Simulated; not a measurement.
Reactions of C4H7F (`C=C(C)CF`).

Computed with an electronic-structure code on PBE0-D4/def2-TZVP structures; ΔE is electronic, products minus reactants. CCSD(T)/CBS is the MP2 limit (def2-TZVPP, def2-QZVPP) plus CCSD(T) − MP2 in def2-TZVPP, frozen cores. This one scheme is used for every species. DFT in def2-TZVPP. B3LYP here is the variant with VWN-RPA as its local correlation; programs differ in this. Triplets are unrestricted, without spin–orbit coupling. For Se outer-core shells are correlated without core-valence functions, which leaves a few kJ/mol of doubt a bond. Scalar relativity is left out up to krypton. Each species was taken in one conformer, which may not be the lowest.

```tsv
reaction	CCSD(T)/CBS(def2) (eV)
`C=C(C)CF` → `C=C(C)F` + `[CH2]` (triplet)	4.38
`C=C(C)CF` + HCl → `C=C(Cl)CF` + CH₄	0.19
`C=C(C)CF` + H₂O → `C=C(C)CO` + H–F	?
`C=C(C)CF` + `C[SeH]` → `C[Se]C` + `C=CCF`	0.13
```

Question: Fill in the missing values. (Estimate.)

Answer: The calculation gave: `C=C(C)CF` + H₂O → `C=C(C)CO` + H–F: 0.00 eV.

Largest T1 diagnostic: 0.011, for `[CH2]` (triplet).

Wall times of runs on species here: PBE0-D4/def2-TZVP vibrational analysis (11 runs), 0.8 s to 3.2 min each. They ran on 2 to 4 threads of various AMD EPYC and Arm Neoverse processors (where recorded). Some shared hosts; development build.
